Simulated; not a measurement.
Bh, 107 electrons, occupied as [Rn] 5f14 6d5 7s1 7p1 (not the ground configuration).

Method: scalar-relativistic Kohn-Sham, PBE, spin-polarised, spherical densities, point nucleus; open shells are filled with parallel spins first (spin-orbit coupling, left out, can overturn this in heavy ions); computed with a radial shooting solver on a logarithmic mesh with Libxc functionals.

Energy parts (eV):
| part | energy |
|---|---|
| total | -1131153.44 |
| kinetic | 1460046.16 |
| electron-nucleus | -2982401.18 |
| Hartree | 408251.18 |
| exchange-correlation | -17049.60 |

Orbitals (lengths in bohr, moments of r in powers of bohr; <r^-3> diverges for s and p1/2):
| orbital | occ. | eigenvalue (eV) | <r^2> | <1/r> | <r> | <r^-3> |
|---|---|---|---|---|---|---|
| 1s up | 1 | -170796.4 | 0.0001632 | 169.8 | 0.01062 | - |
| 1s down | 1 | -170796.4 | 0.0001632 | 169.8 | 0.01062 | - |
| 2s up | 1 | -34006.91 | 0.002391 | 39.96 | 0.04463 | - |
| 2s down | 1 | -34006.79 | 0.002391 | 39.96 | 0.04463 | - |
| 2p up | 3 | -26207.13 | 0.002397 | 29.46 | 0.04412 | 93470 |
| 2p down | 3 | -26207.02 | 0.002397 | 29.46 | 0.04412 | 93470 |
| 3s up | 1 | -8987.323 | 0.01549 | 14.35 | 0.1161 | - |
| 3s down | 1 | -8987.282 | 0.01549 | 14.35 | 0.1161 | - |
| 3p up | 3 | -6894.965 | 0.01808 | 11.50 | 0.1247 | 24120 |
| 3p down | 3 | -6894.923 | 0.01808 | 11.50 | 0.1247 | 24120 |
| 3d up | 5 | -5528.417 | 0.01533 | 10.43 | 0.1146 | 2256 |
| 3d down | 5 | -5528.338 | 0.01533 | 10.43 | 0.1146 | 2256 |
| 4s up | 1 | -2494.977 | 0.06955 | 6.273 | 0.2482 | - |
| 4s down | 1 | -2494.878 | 0.06955 | 6.272 | 0.2482 | - |
| 4p up | 3 | -1818.126 | 0.08631 | 5.191 | 0.2758 | 6853 |
| 4p down | 3 | -1818.036 | 0.08631 | 5.191 | 0.2758 | 6852 |
| 4d up | 5 | -1297.425 | 0.09308 | 4.661 | 0.2847 | 600.3 |
| 4d down | 5 | -1297.317 | 0.09308 | 4.661 | 0.2847 | 600.3 |
| 4f up | 7 | -795.4831 | 0.08549 | 4.312 | 0.2720 | 140.3 |
| 4f down | 7 | -795.3816 | 0.08548 | 4.313 | 0.2720 | 140.3 |
| 5s up | 1 | -613.0898 | 0.2742 | 2.942 | 0.4952 | - |
| 5s down | 1 | -612.8548 | 0.2742 | 2.942 | 0.4952 | - |
| 5p up | 3 | -391.8120 | 0.3642 | 2.433 | 0.5697 | 1877 |
| 5p down | 3 | -391.6106 | 0.3642 | 2.432 | 0.5697 | 1877 |
| 5d up | 5 | -206.9582 | 0.4779 | 2.063 | 0.6492 | 142.0 |
| 5d down | 5 | -206.7550 | 0.4773 | 2.063 | 0.6489 | 142.0 |
| 5f up | 7 | -37.7743 | 0.8232 | 1.570 | 0.8341 | 21.39 |
| 5f down | 7 | -37.2127 | 0.8048 | 1.580 | 0.8264 | 21.65 |
| 6s up | 1 | -100.2023 | 1.235 | 1.283 | 1.052 | - |
| 6s down | 1 | -99.0876 | 1.217 | 1.293 | 1.045 | - |
| 6p up | 3 | -46.1250 | 2.013 | 0.9723 | 1.339 | 316.6 |
| 6p down | 3 | -43.8474 | 1.960 | 0.9879 | 1.321 | 329.9 |
| 6d up | 5 | -7.0796 | 5.333 | 0.6038 | 2.130 | 10.81 |
| 6d down | 0 | -3.5256 | 5.251 | 0.6141 | 2.108 | 11.47 |
| 7s up | 1 | -9.6887 | 8.553 | 0.4587 | 2.754 | - |
| 7p up | 1 | -2.4063 | 22.64 | 0.2851 | 4.414 | 21.93 |

The highest occupied level is 7p up at -2.406 eV. The configuration is held as typed, so some empty levels lie below it. The density falls to 0.001 e/bohr^3 at r = 4.92 bohr.

The run behind this took 0.68 s of wall time on one thread (processor not recorded).
